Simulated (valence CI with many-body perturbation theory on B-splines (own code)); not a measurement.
# Fm⁶⁹⁺: electric-dipole lines

Computed by configuration interaction combined with many-body perturbation theory (CI+MBPT): three valence electrons over a frozen Dirac-Fock core [Ar] 3d10, radial functions for each j: 11 s, 11 p, 9 d, 7 f, 5 g, 2 h, 1 i, with the one-electron correlation potential Σ1, the two-electron term Σ2, the three-electron term Σ3, Breit, model QED; selected CI, second order for the rest (own B-spline code, finite nucleus).

The last digits are not significant, and no measured levels were compared; by estimate large intervals hold to a few tenths of a per cent, small ones and those within an open d or f shell to about a per cent.

Lines 51 to 100 of 281 in falling wavelength, among levels below 127.60 Ry, chosen from the strongest by gf and those to the six lowest levels. Wavelengths and rates use the calculated energies. Electric multipoles are in the length gauge, E1 and E2 with the static RPA response of the core. Weak lines are less certain than strong ones. Lines between different terms over intervals too small for the method are left out, as are lines whose strength nearly cancels. The highest levels of a list are the least certain.

Levels are named by their leading jj configuration (3d3/2^4 stands for four electrons in 3d with j = 3/2), which in mixed levels can hold well under half, so a name can repeat and another be missing. Letters in brackets count levels of one name in rising energy.

| λ vac (nm) | Upper | Lower | A (s⁻¹) | S (a.u.) |
| --- | --- | --- | --- | --- |
| 6.592 | (4p1/2 4p3/2 4d5/2) J=7/2 [a] | (4s 4p3/2 4d5/2) J=9/2 | 9.76e+10 | 1.10e-01 |
| 6.566 | (4p1/2 4p3/2 4d5/2) J=5/2 [b] | (4s 4p3/2 4d5/2) J=7/2 [a] | 5.93e+10 | 4.97e-02 |
| 6.556 | (4p1/2 4p3/2^2) J=3/2 | (4s 4p3/2^2) J=5/2 | 1.04e+11 | 5.77e-02 |
| 6.551 | (4p1/2 4p3/2 4d5/2) J=7/2 [b] | (4s 4p3/2 4d5/2) J=7/2 [a] | 3.64e+10 | 4.05e-02 |
| 6.545 | (4p1/2^2 4p3/2) J=3/2 | (4s 4p1/2 4p3/2) J=5/2 | 1.39e+11 | 7.72e-02 |
| 6.493 | (4p1/2 4p3/2^2) J=5/2 | (4s 4p3/2^2) J=5/2 | 6.54e+10 | 5.30e-02 |
| 6.426 | (4p1/2 4p3/2 4d5/2) J=9/2 | (4s 4p3/2 4d5/2) J=9/2 | 6.24e+10 | 8.18e-02 |
| 6.414 | (4p1/2 4p3/2 4d3/2) J=5/2 [b] | (4s 4p3/2 4d3/2) J=7/2 | 1.07e+11 | 8.36e-02 |
| 6.272 | (4p1/2 4p3/2 4d3/2) J=3/2 [b] | (4s 4p3/2 4d3/2) J=5/2 [a] | 6.81e+10 | 3.32e-02 |
| 6.257 | (4p1/2^2 4d3/2) J=3/2 | (4s 4p1/2 4d3/2) J=3/2 [a] | 4.13e+10 | 2.00e-02 |
| 6.103 | (4p1/2^2 4p3/2) J=3/2 | (4s 4p1/2 4p3/2) J=3/2 [a] | 3.64e+10 | 1.63e-02 |
| 5.756 | (4s 4p1/2 4d3/2) J=3/2 [a] | (4s 4p1/2 4p3/2) J=3/2 [b] | 4.32e+10 | 1.63e-02 |
| 5.424 | (4s 4p1/2 4d3/2) J=5/2 | (4s 4p1/2 4p3/2) J=3/2 [b] | 1.15e+10 | 5.41e-03 |
| 5.383 | (4p1/2 4p3/2 4d3/2) J=5/2 [a] | (4p1/2 4p3/2^2) J=5/2 | 6.13e+10 | 2.83e-02 |
| 5.324 | (4s 4p1/2 4d3/2) J=3/2 [a] | (4s 4p1/2 4p3/2) J=5/2 | 1.47e+10 | 4.37e-03 |
| 5.132 | (4p1/2^2 4d3/2) J=3/2 | (4p1/2^2 4p3/2) J=3/2 | 8.03e+10 | 2.14e-02 |
| 5.039 | (4s 4p1/2 4d3/2) J=5/2 | (4s 4p1/2 4p3/2) J=5/2 | 5.53e+10 | 2.09e-02 |
| 5.028 | (4s 4p1/2 4d3/2) J=3/2 [a] | (4s 4p1/2 4p3/2) J=3/2 [a] | 1.47e+10 | 3.70e-03 |
| 4.989 | (4s 4p1/2 4d3/2) J=1/2 | (4s 4p1/2 4p3/2) J=3/2 [b] | 5.02e+09 | 6.15e-04 |
| 4.909 | (4s 4p1/2 4d3/2) J=3/2 [b] | (4s 4p1/2 4p3/2) J=3/2 [b] | 1.20e+10 | 2.80e-03 |
| 4.773 | (4s 4p1/2 4d3/2) J=5/2 | (4s 4p1/2 4p3/2) J=3/2 [a] | 1.49e+09 | 4.81e-04 |
| 4.772 | (4s^2 4d3/2) J=3/2 | (4s^2 4p3/2) J=3/2 | 2.97e+10 | 6.37e-03 |
| 4.591 | (4s 4p1/2 4d3/2) J=3/2 [b] | (4s 4p1/2 4p3/2) J=5/2 | 8.79e+08 | 1.68e-04 |
| 4.433 | (4s 4p1/2 4d3/2) J=1/2 | (4s 4p1/2 4p3/2) J=3/2 [a] | 1.63e+10 | 1.40e-03 |
| 4.370 | (4s 4p1/2 4d3/2) J=3/2 [b] | (4s 4p1/2 4p3/2) J=3/2 [a] | 3.33e+10 | 5.48e-03 |
| 4.265 | (4s 4p1/2 4f7/2) J=5/2 | (4s 4p1/2 4d5/2) J=3/2 | 5.23e+11 | 1.20e-01 |
| 4.265 | (4s 4p1/2 4f7/2) J=7/2 [b] | (4s 4p1/2 4d5/2) J=5/2 [b] | 4.17e+11 | 1.28e-01 |
| 4.231 | (4s 4p1/2 4f7/2) J=5/2 | (4s 4p1/2 4d5/2) J=5/2 [b] | 8.77e+10 | 1.97e-02 |
| 4.213 | (4s^2 4f7/2) J=7/2 | (4s^2 4d5/2) J=5/2 | 5.36e+11 | 1.58e-01 |
| 4.204 | (4p1/2^2 4f7/2) J=7/2 | (4p1/2^2 4d5/2) J=5/2 | 3.96e+11 | 1.16e-01 |
| 4.199 | (4s 4p1/2 4f7/2) J=7/2 [a] | (4s 4p1/2 4d5/2) J=5/2 [a] | 4.80e+11 | 1.40e-01 |
| 4.189 | (4s 4p1/2 4f7/2) J=9/2 | (4s 4p1/2 4d5/2) J=7/2 | 3.96e+11 | 1.44e-01 |
| 4.137 | (4s 4p1/2 4f7/2) J=7/2 [b] | (4s 4p1/2 4d5/2) J=7/2 | 6.70e+10 | 1.87e-02 |
| 3.800 | (4s 4p1/2 4d5/2) J=5/2 [a] | (4s 4p1/2 4p3/2) J=3/2 [b] | 1.37e+10 | 2.23e-03 |
| 3.783 | (4s^2 4p3/2) J=3/2 | (4s 4p1/2^2) J=1/2 | 9.70e+08 | 1.04e-04 |
| 3.748 | (4s 4p3/2 4d5/2) J=3/2 [a] | (4s 4p3/2^2) J=3/2 | 4.48e+11 | 4.65e-02 |
| 3.696 | (4s 4p3/2 4d5/2) J=3/2 [a] | (4s 4p3/2^2) J=1/2 | 1.42e+11 | 1.41e-02 |
| 3.612 | (4p1/2 4p3/2 4d5/2) J=3/2 [a] | (4p1/2 4p3/2^2) J=3/2 | 6.18e+11 | 5.75e-02 |
| 3.609 | (4p1/2 4p3/2 4d5/2) J=5/2 [a] | (4p1/2 4p3/2^2) J=5/2 | 5.78e+11 | 8.04e-02 |
| 3.607 | (4s 4p1/2 4d5/2) J=5/2 [a] | (4s 4p1/2 4p3/2) J=5/2 | 3.86e+10 | 5.36e-03 |
| 3.588 | (4s 4p1/2 4d5/2) J=3/2 | (4s 4p1/2 4p3/2) J=1/2 | 9.05e+11 | 8.25e-02 |
| 3.584 | (4s 4p1/2 4d5/2) J=5/2 [b] | (4s 4p1/2 4p3/2) J=3/2 [b] | 8.71e+11 | 1.19e-01 |
| 3.560 | (4s 4p1/2 4d5/2) J=3/2 | (4s 4p1/2 4p3/2) J=3/2 [b] | 2.69e+11 | 2.40e-02 |
| 3.539 | (4p1/2^2 4d5/2) J=5/2 | (4p1/2^2 4p3/2) J=3/2 | 9.65e+11 | 1.27e-01 |
| 3.534 | (4p1/2 4p3/2 4d5/2) J=3/2 [b] | (4p1/2 4p3/2^2) J=1/2 | 1.00e+12 | 8.75e-02 |
| 3.531 | (4p1/2 4p3/2 4d5/2) J=1/2 | (4p1/2 4p3/2^2) J=1/2 | 1.30e+12 | 5.63e-02 |
| 3.526 | (4s 4p3/2 4d5/2) J=5/2 [a] | (4s 4p3/2^2) J=5/2 | 9.12e+11 | 1.18e-01 |
| 3.520 | (4s 4p3/2 4d5/2) J=1/2 | (4s 4p3/2^2) J=1/2 | 1.39e+12 | 6.00e-02 |
| 3.511 | (4s 4p1/2 4f5/2) J=5/2 [b] | (4s 4p1/2 4d3/2) J=3/2 [b] | 5.68e+11 | 7.28e-02 |
| 3.506 | (4s 4p3/2 4d5/2) J=3/2 [b] | (4s 4p3/2^2) J=3/2 | 1.90e+11 | 1.61e-02 |

Run time: the calculation behind this took 2 min of wall time on one thread of Arm Neoverse V1. The host was shared with other jobs, which can slow a run.
